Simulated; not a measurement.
Cost and result for the atomization energy of `NC(O)(F)[SiH2]O` (12 atoms, 11 bonds).

```xyz
12

N     1.517    0.873    0.648
C     0.560   -0.145    0.421
O     1.106   -1.210   -0.289
F     0.193   -0.633    1.681
Si   -1.032    0.517   -0.408
O    -1.844   -0.810   -0.970
H     1.843    1.250   -0.234
H     2.315    0.491    1.147
H     0.390   -1.799   -0.561
H    -0.652    1.344   -1.579
H    -1.849    1.283    0.563
H    -2.545   -1.161   -0.420
```

Charge 0, multiplicity 1. The structure was optimised at the PBE0-D4/def2-TZVP level. It is one conformer, not always the lowest. Program: an electronic-structure code. All runs use 4 threads of an Intel Xeon on a shared host. Times are those of one run each, without the atoms' runs, and a repeat can differ threefold. Electronic energies, without spin–orbit coupling; frozen cores. CCSD(T)/CBS adds CCSD(T) − MP2 in def2-TZVPP to the MP2 limit, and its time is that of the two runs behind it. T1 = 0.012. B3LYP takes the VWN-RPA correlation (the form of Gaussian; ORCA's B3LYP/G).

CCSD(T)/CBS is a level of theory with its own doubt, some kJ/mol a heavy atom from the limit and from the frozen cores, so smaller differences don't rank the functionals.

| level | functions | wall time |
| --- | --- | --- |
| PBE-D4/def2-TZVPP (with forces) | 281 | 6 s |
| PBE0-D4/def2-TZVPP | 281 | 8 s |
| r2SCAN-D4/def2-TZVPP (with forces) | 281 | 9.5 s |
| B3LYP-D4/def2-TZVPP (with forces) | 281 | 13 s |
| B2PLYP/def2-TZVPP | 281 | 14 s |
| ωB97X-V/def2-TZVPP | 281 | 17 s |
| ωB97M-V/def2-TZVPP (with forces) | 281 | 23 s |
| MP2/def2-QZVPP | 535 | 59 s |
| CCSD(T)/def2-TZVPP | 281 | 7.6 min |
| CCSD(T)/CBS(def2) | – | 8.6 min |

Problem. What atomization energy does each give, and how far from CCSD(T)/CBS? (Estimate.)

Solution. Computed: 
| level | atomization (kJ/mol) | difference from CCSD(T)/CBS | per bond |
| --- | --- | --- | --- |
| PBE-D4/def2-TZVPP (with forces) | 4499.3 | 95.8 | 8.7 |
| PBE0-D4/def2-TZVPP | 4370.2 | -33.3 | -3.0 |
| r2SCAN-D4/def2-TZVPP (with forces) | 4391.6 | -11.9 | -1.1 |
| B3LYP-D4/def2-TZVPP (with forces) | 4382.7 | -20.8 | -1.9 |
| B2PLYP/def2-TZVPP | 4336.2 | -67.3 | -6.1 |
| ωB97X-V/def2-TZVPP | 4414.3 | 10.8 | 1.0 |
| ωB97M-V/def2-TZVPP (with forces) | 4414.5 | 11.0 | 1.0 |
| MP2/def2-QZVPP | 4450.9 | 47.4 | 4.3 |
| CCSD(T)/def2-TZVPP | 4258.9 | -144.6 | -13.1 |
| CCSD(T)/CBS(def2) | 4403.5 | 0.0 | 0.0 |

The D4 term adds +38.8 kJ/mol with B3LYP and +20.3 kJ/mol with PBE0; it sums over pairs of atoms, weighted by their polarisabilities, and B3LYP, whose exchange is more repulsive, gets the larger term. In def2-TZVPP, CCSD(T) changes the Hartree–Fock value by +1291.2 kJ/mol (the triples alone add +77.9 kJ/mol) and MP2 changes it by +1397.2 kJ/mol; breaking electron pairs costs correlation energy, which Hartree–Fock lacks. From PBE to PBE0 (25 % exact exchange), in def2-TZVPP and without D4, the atomization energy moves by −125.2 kJ/mol: exact exchange takes away binding that semilocal exchange gives to molecules.
